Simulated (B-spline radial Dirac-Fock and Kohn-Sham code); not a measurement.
Elastic scattering of 7.52 keV electrons by neutral roentgenium

Model: relativistic (Dirac) partial waves in the static field of the Dirac-Fock atom with Furness-McCarthy exchange, without polarisation or absorption potentials. Program: a radial atomic solver.

Input file task.json (cfg lists n, l and occupation; rrms is the nuclear radius in fm):

```json
{"items": [{
  "Z": 111,
  "q": 0,
  "cfg": [[1, 0, 2], [2, 0, 2], [2, 1, 6], [3, 0, 2], [3, 1, 6], [3, 2, 10], [4, 0, 2], [4, 1, 6], [4, 2, 10], [4, 3, 14], [5, 0, 2], [5, 1, 6], [5, 2, 10], [5, 3, 14], [6, 0, 2], [6, 1, 6], [6, 2, 10], [7, 0, 1]],
  "A": 282,
  "rrms": 6.0522,
  "do": "elastic",
  "energies": [[7520.0, 0]],
  "theta": [0, 0.5, 1, 2, 4, 8, 12, 16, 24, 32, 45, 60, 75, 90, 105, 120, 135, 150, 165, 180]
}]}
```

Command: `python xray2_run.py task.json out`

| θ (°) | dσ/dΩ (a₀²/sr) | Sherman function |
| --- | --- | --- |
| 0 | 282 | 0.000 |
| 0.5 | 273 | 0.000 |
| 1 | 248 | 0.000 |
| 2 | 173 | 0.000 |
| 4 | 62.2 | 0.000 |
| 8 | 9.77 | 0.002 |
| 12 | 3.01 | 0.002 |
| 16 | 1.34 | -0.003 |
| 24 | 0.451 | -0.024 |
| 32 | 0.205 | -0.003 |
| 45 | 0.0791 | 0.112 |
| 60 | 0.0338 | -0.057 |
| 75 | 0.0255 | -0.271 |
| 90 | 0.0247 | 0.018 |
| 105 | 0.0163 | 0.397 |
| 120 | 0.00609 | 0.524 |
| 135 | 0.00990 | -0.503 |
| 150 | 0.0332 | -0.297 |
| 165 | 0.0623 | -0.121 |
| 180 | 0.0754 | 0.000 |

The total elastic cross section is 4.50 a₀², the first transport cross section 0.352 a₀² and the second, weighted with (3/2) sin²θ, 0.472 a₀². The mean deflection is ⟨1 − cos θ⟩ = 0.0783, and 2.7 % of the collisions scatter beyond 90°.

On this grid of angles the cross section has a minimum near 120°.

Values without a named source are computed, but for edge energies of neutral atoms, which are taken from tables.
